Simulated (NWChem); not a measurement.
```tsv
	SMILES	formula	geometry optimised at
A	[Br][Hg][Br]	HgBr2	PBE0/def2-SVP
B	[Br][Zn][Br]	ZnBr2	PBE0/def2-SVP
C	[Br][Be][Br]	BeBr2	PBE0/def2-SVP
D	[OH][Sn][OH]	SnH2O2, singlet	PBE0/def2-SVP
```

Task: Rank by lowest singlet excitation energy, lowest first, as NWChem gives it at B3LYP/def2-SVPD, TDA; def2 core potentials past Kr. Flexible species stand in one conformer each, which need not be the lowest.

Result: A (4.15 eV), D (4.51 eV), B (5.06 eV), C (6.51 eV)
